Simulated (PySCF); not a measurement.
UHF on At³⁺ (astatine, charge +3)

Configuration: [Xe] 4f14 5d10 6s2 6p2, high-spin 3P determinant. Calculation: PySCF 2.14, in aug-cc-pVTZ-PP with ECP60MDF; scalar relativity through the core potential.

```json
{"Total energy": "-259.381196 hartree", "One-electron energy": "-427.8849 hartree", "Hartree (Coulomb) energy": "186.0369 hartree", "Exchange energy": "-17.5332 hartree", "⟨S²⟩": "2.0057", "⟨L²⟩": "2.013", "Sum of ⟨r⟩": "26.70 bohr", "Sum of ⟨r²⟩": "40.51 bohr²", "Traceless quadrupole moment −½Σ⟨3z² − r²⟩ along its main axis": "2.34 e·bohr²"}
```

```csv
shell,electrons,mean orbital energy (hartree),spread (hartree),"rms radius, mean of both spins (bohr)"
5s α,1,-8.92815,0,0.851
5s β,1,-8.90788,0,0.851
5p α,3,-6.21489,0.00987,0.960
5p β,3,-6.19820,0.03239,0.960
5d α,5,-2.93183,0.02164,1.19
5d β,5,-2.91397,0.03731,1.19
6s α,1,-1.99834,0,1.99
6s β,1,-1.81246,0,1.99
6p α,2,-1.38119,0,2.39
```

Energies and moments cover only the electrons outside the core potential. Spin-orbit coupling is strong in this species (close to jj coupling), so the high-spin LS determinant is a model state, not a physical level.
